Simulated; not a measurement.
`C[O][Al]([SH])[Br]` + `SBCl` → `C[O][Al]([SH])[SH]` + `ClBBr`  (redistribution)

Program: an electronic-structure code. Geometries: PBE0-D4/def2-TZVP. ΔE: electronic, gas phase. CBS: MP2 limit from def2 TZ/QZ plus the TZ coupled-cluster correction, frozen cores. This one scheme is used for every species. For Br outer-core shells are correlated without core-valence functions, which leaves a few kJ/mol of doubt a bond. Scalar relativity is left out up to krypton. Each species was taken in one conformer, which may not be the lowest.

`C[O][Al]([SH])[Br]`:

```xyz
9

C    -0.276   -0.306    1.567
O    -0.311   -0.350    0.167
Al    0.430    0.478   -1.081
S    -0.034   -0.038   -3.128
Br    1.903    2.120   -0.656
H     0.043   -1.276    1.960
H     0.411    0.460    1.942
H    -1.276   -0.093    1.956
H    -0.891   -0.995   -2.727
```

`SBCl`:

Cartesian coordinates in Å:
```
S -0.195 -0.859 -1.012
B 0.269 0.217 0.326
Cl 1.931 0.218 0.859
H -1.490 -0.505 -1.036
H -0.515 0.930 0.863
```

`C[O][Al]([SH])[SH]`:

```xyz
10

C    -1.140    0.614   -1.384
O     0.046    0.110   -0.839
Al    0.584   -0.314    0.691
S    -0.737   -0.102    2.409
S     2.611   -1.065    0.911
H    -0.944    1.565   -1.889
H    -1.539   -0.087   -2.124
H    -1.913    0.784   -0.626
H     0.197   -0.561    3.261
H     2.835   -0.945   -0.410
```

`ClBBr`:

Cartesian coordinates in Å:
```
Cl 0.890 -1.270 0.687
B -0.131 -0.012 0.082
Br 0.457 1.141 -1.303
H -1.217 0.140 0.534
```

```tsv
species	HF/CBS(def2) energy (Eh)
`C[O][Al]([SH])[Br]`	-3327.25326
`SBCl`	-883.00700
`C[O][Al]([SH])[SH]`	-1152.89244
`ClBBr`	-3057.34420
```

Problem. Work out ΔE.

Solution. ΔE = (-1152.89244) + (-3057.34420) − (-3327.25326) − (-883.00700) = 0.02362 Eh = +62.0 kJ/mol. CCSD(T)/CBS gives +55.6 kJ/mol.

Largest T1 diagnostic among the species: 0.013.

In def2-TZVPP, CCSD(T) changes the Hartree–Fock value by −7.0 kJ/mol (the triples alone add −0.8 kJ/mol) and MP2 changes it by −6.7 kJ/mol.

Wall times of runs on species here (4 to 10 atoms): PBE0-D4/def2-TZVPP single point (4 runs), 1.3 to 4.9 s each on 2 to 4 threads; CCSD(T)/def2-TZVPP single point (4 runs), 6.5 s to 3 min each on 2 to 4 threads, plus one NVIDIA H100 GPU for one of the runs; PBE0-D4/def2-TZVP relaxation (4 runs), 7 to 45 s each on 2 to 4 threads, plus one NVIDIA H100 GPU for one of the runs; PBE0-D4/def2-TZVP vibrational analysis (3 runs), 21 s to 2.3 min each on 2 to 4 threads. The processor was AMD EPYC 7R13 (where recorded). Some hosts and some GPUs were shared, so the times are rough. The program was a development build.
